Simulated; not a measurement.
Effect of the nuclear size on the rutherfordium ion Rf+, [Rn] 5f14 6d1 7s2. Calculated with a radial shooting solver on a logarithmic mesh with Libxc functionals: Dirac Kohn-Sham, relativistic LDA (MacDonald-Vosko exchange, VWN5 correlation), spin-unpolarised, spherical densities, finite nucleus; open shells are shared between the two j in proportion to 2j + 1; Fermi nuclear charge, rms radius 5.95 fm. The rms radius is varied about that value; shifts are against it.

rms radius (fm),total energy shift (eV),density at nucleus (e/bohr^3),1s1/2 shift (meV),2s1/2 shift (meV),6s1/2 shift (meV),6p1/2 shift (meV),7s1/2 shift (meV),6d5/2 shift (meV),7p1/2 (empty) shift (meV)
5.2924,-245,1.841e+07,-90200,-17400,-64.9,-1.96,-5.71,3.69,1.32
5.5008,-169,1.788e+07,-62000,-12000,-44.7,-1.36,-3.93,2.54,0.911
5.9532,0,1.683e+07,0.000,0.000,0.000,0.000,0.000,0.000,0.000
6.2509,113,1.622e+07,41500,7990,29.8,0.918,2.62,-1.70,-0.607
7.2867,515,1.442e+07,189000,36500,136,4.27,12.0,-7.75,-2.76

Slopes of the eigenvalues against <r^2> in GHz/fm^2, as finite differences over the two radii next to the reference (eigenvalue slopes, not the field-shift constants of lines): 1s1/2 2840000, 2s1/2 547000, 6s1/2 2040, 6p1/2 62.4, 7s1/2 180, 6d5/2 -116, 7p1/2 (empty) -41.6.

Run times: 5 timed runs behind this needed 0.3 s of wall time each, on one thread (processor not recorded).
